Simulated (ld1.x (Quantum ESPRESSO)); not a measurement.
**curium (Cm) TM: all-electron and pseudo phase curves**

Cm (Z = 96), norm-conserving Troullier–Martins (Kleinman–Bylander form), made with ld1.x (Quantum ESPRESSO) 7.5 (LDA (PZ), fully relativistic). Core [Xe] 4f14 5d10, reference 5f7 6s2 6p6 6d1 7s0.5 7p0 (charge +1.5). Waves: 6p (bound): rc 2.20 bohr; 6d (bound): rc 3.45 bohr; 5f (bound): rc 1.15 bohr; 6s (bound): rc 1.40 bohr. Local part: the s channel. Core correction: a·sin(br)/r model core inside 0.60 bohr.

Open shells are filled in proportion to 2j + 1 (rel_dist='average').

Occupied shells without a wave of their own: 7s. They enter only through the test configuration that unscreens the potential, and ld1.x also counts them in the model core charge.

The phase is arctan(r·u′/u) with u = r·R(r), unwrapped; energies in Ry, scanned from -7 to 5 Ry. A pole is an energy at which the radial function vanishes at the test radius. The pseudo phase is shifted by a multiple of π to meet the all-electron one at the reference energy, and phase errors are pseudo minus all-electron; the curves can meet again beyond the range given. Levels narrower than the energy grid can be missing from the lists of poles. n/a: not evaluated, since a narrow level or a reset projector energy made the automatic matching unsafe.

```tsv
channel	radius (bohr)	reference energy (Ry)	poles, all-electron	poles, pseudo	unbroken range about the reference energy with phases within 0.05 rad	phase error 1 Ry above the reference energy (rad)
s	3.73	-4.86	-0.12, 4.51	-0.15, 4.29	n/a	n/a
p1/2	3.73	-3.34	-3.32, 0.60	-3.32, 0.55	below -0.8	-0.000
p3/2	3.73	-2.45	-2.41, 1.20	-2.41, 1.10	below -0.5	-0.001
d3/2	3.73	-0.87	-0.59, 2.79	-0.59, 2.67	below 0.7	-0.003
d5/2	3.73	-0.81	-0.48, 2.96	-0.48, 2.76	below 0.7	-0.005
f5/2	3.73	-1.30	-1.28, 1.55	-1.28, 1.57	below 2.9	+0.001
f7/2	3.73	-1.19	-1.18, 1.59	-1.18, 1.61	below 2.9	+0.002
```

A Bessel basis up to 400 Ry misses an occupied level by 0.86 Ry, so cutoffs and ghosts were not judged. ld1.x takes every shell without a wave as core, so the model core holds the 7s electrons as well and exchange and correlation see them twice. This cancels in the reference configuration, but the file is broken for other ones, and its errors say nothing about a proper core correction.

Phases in the p1/2 channel:

```tsv
E (Ry)	all-electron	pseudo
-7.00	1.461	1.461
-6.74	1.458	1.458
-6.48	1.455	1.455
-6.22	1.452	1.452
-5.96	1.449	1.449
-5.70	1.446	1.446
-5.44	1.442	1.442
-5.18	1.438	1.438
-4.92	1.433	1.433
-4.66	1.428	1.428
-4.40	1.422	1.422
-4.14	1.415	1.415
-3.88	1.406	1.406
-3.62	1.392	1.392
-3.36	1.170	1.169
-3.10	-1.743	-1.743
-2.84	-1.763	-1.763
-2.58	-1.781	-1.782
-2.32	-1.803	-1.803
-2.06	-1.831	-1.831
-1.80	-1.870	-1.871
-1.54	-1.929	-1.931
-1.28	-2.033	-2.036
-1.02	-2.256	-2.267
-0.76	-2.900	-2.947
-0.50	-3.953	-3.995
-0.24	-4.387	-4.407
0.02	-4.555	-4.567
0.28	-4.643	-4.653
0.54	-4.701	-4.710
0.80	-4.745	-4.755
1.06	-4.785	-4.795
1.32	-4.824	-4.837
1.58	-4.869	-4.887
1.84	-4.928	-4.957
2.10	-5.021	-5.076
2.36	-5.203	-5.339
2.62	-5.697	-6.128
2.88	-6.799	-7.125
3.14	-7.367	-7.476
3.40	-7.566	-7.616
3.66	-7.661	-7.691
3.92	-7.718	-7.738
4.18	-7.756	-7.771
4.44	-7.784	-7.797
4.70	-7.807	-7.817
4.96	-7.825	-7.835
```

Run time: the run behind this took 4.4 s on one thread (processor not recorded).
